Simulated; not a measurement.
Two isomers of C3H7ClSi: A = `ClC[SiH]1CC1`, B = `C[Si@H]1C[C@H]1Cl`.

Program: an electronic-structure code. Geometries: PBE0-D4/def2-TZVP. ΔE: electronic, gas phase. CCSD(T)/CBS adds triple-zeta CCSD(T) − MP2 to the extrapolated MP2 energy (def2 sets, frozen cores). DFT in def2-TZVPP. B3LYP here is the variant with VWN-RPA as its local correlation; programs differ in this. Each species was taken in one conformer, which may not be the lowest.

Problem. Which is lower in electronic energy at CCSD(T)/CBS, and by how much? (Estimate.)

Solution. The calculation gave: B, by 3.6 kcal/mol.

Problem. Give E(B) − E(A) in kcal/mol with PBE0-D4, PBE-D4, CCSD(T)/def2-TZVPP, HF/def2-TZVPP, r2SCAN-D4, B3LYP-D4, ωB97M-V. (An estimate is asked.)

Solution. Computed: PBE0-D4 -3.9, PBE-D4 -3.9, CCSD(T)/def2-TZVPP -3.4, HF/def2-TZVPP -2.7, r2SCAN-D4 -4.0, B3LYP-D4 -3.8, ωB97M-V -3.8. None reverses the order clearly.

Largest T1 diagnostic: 0.010.

In def2-TZVPP, CCSD(T) changes the Hartree–Fock value by −0.7 kcal/mol (the triples alone add −0.2 kcal/mol) and MP2 changes it by −1.3 kcal/mol.

Wall-clock times of runs on species here (12 atoms): PBE-D4/def2-TZVPP single point (2 runs), 1.1 to 3.6 s each; CCSD(T)/def2-TZVPP single point (2 runs), 49 s to 3.3 min each. They ran on 4 threads of AMD EPYC 9R45 or Arm Neoverse V1. The hosts were shared with other jobs. The program was a development build.
